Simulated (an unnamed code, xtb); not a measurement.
# Two structures of CH3BCu+

Structure X is a singlet given by its coordinates and structure Y is a singlet given by its coordinates. Both are isolated ions in the gas phase, relaxed with B3LYP-D4/def2-TZVP.

X (Å):

```xyz
6

C     0.2850    1.4191   -0.0633
B    -0.0528    2.7411    0.3052
Cu    1.2793    2.3438   -1.5783
H    -0.3619    3.8142    0.6547
H     1.0615    0.8733    0.4757
H    -0.4420    0.7801   -0.5679
```

Close contacts (Å): C1–B2 1.41, C1–Cu3 2.03, B2–Cu3 2.34, C1–H5 1.09, C1–H6 1.09, B2–H4 1.17.

Y (Å):

```csv
atom,x (Å),y (Å),z (Å)
C,-0.1909,2.3259,0.0710
B,0.9755,1.5486,-0.3952
Cu,2.4782,0.5471,-0.9959
H,0.1019,3.3598,0.3047
H,-0.9714,2.3539,-0.7031
H,-0.6189,1.8743,0.9777
```

Close contacts (Å): C1–B2 1.48, B2–Cu3 1.90, C1–H4 1.10, C1–H5 1.10, C1–H6 1.10.

Problem. Estimate which is lower in electronic energy at CCSD(T)/def2-TZVP, and by roughly how much.

Solution. The CCSD(T)/def2-TZVP calculation puts structure X lower, by 0.048 eV.

How the difference moves with the method:

```json
{"level": "GFN2-xTB", "geometry": "GFN2-xTB", "E(Y) − E(X) (eV)": "+0.272", "departure from the last row (eV)": "+0.225", "job, with rough time for the two": "optimisation"}
{"level": "HF/STO-3G", "geometry": "GFN2-xTB", "E(Y) − E(X) (eV)": "−0.791", "departure from the last row (eV)": "−0.838", "job, with rough time for the two": "single point, 3.2 s"}
{"level": "r2SCAN-D4/def2-SVP", "geometry": "GFN2-xTB", "E(Y) − E(X) (eV)": "−0.029", "departure from the last row (eV)": "−0.076", "job, with rough time for the two": "single point, 2.9 s"}
{"level": "B3LYP-D4/def2-TZVP", "geometry": "B3LYP-D4/def2-TZVP", "E(Y) − E(X) (eV)": "−0.007", "departure from the last row (eV)": "−0.055", "job, with rough time for the two": "optimisation, 27 s"}
{"level": "HF/def2-TZVP", "geometry": "B3LYP-D4/def2-TZVP", "E(Y) − E(X) (eV)": "+0.150", "departure from the last row (eV)": "+0.102", "job, with rough time for the two": "part of the CCSD(T) run"}
{"level": "MP2/def2-TZVP", "geometry": "B3LYP-D4/def2-TZVP", "E(Y) − E(X) (eV)": "+0.062", "departure from the last row (eV)": "+0.015", "job, with rough time for the two": "part of the CCSD(T) run"}
{"level": "CCSD(T)/def2-TZVP", "geometry": "B3LYP-D4/def2-TZVP", "E(Y) − E(X) (eV)": "+0.048", "departure from the last row (eV)": "", "job, with rough time for the two": "single point, 46 s"}
```

HF/STO-3G, r2SCAN-D4/def2-SVP put the two in the other order. B3LYP-D4/def2-TZVP finds them nearly level. The largest departure from CCSD(T)/def2-TZVP is that of HF/STO-3G, 0.838 eV.

With harmonic frequencies from B3LYP-D4/def2-TZVP (ideal gas, rigid rotor, one conformer each, 298.15 K, 1 atm): on the last row, ΔE + ΔZPE = +0.090, ΔH = +0.090, ΔG = +0.125 eV.

The T1 diagnostic of structures X and Y is large, so the coupled-cluster value is less sure. The correlated steps freeze 7 core orbitals; the last core shell of Cu is correlated, in a basis made for valence electrons. Run with the unnamed code, xtb 6.7.1; the last row on 2 threads of Arm Neoverse V1 on a shared host.
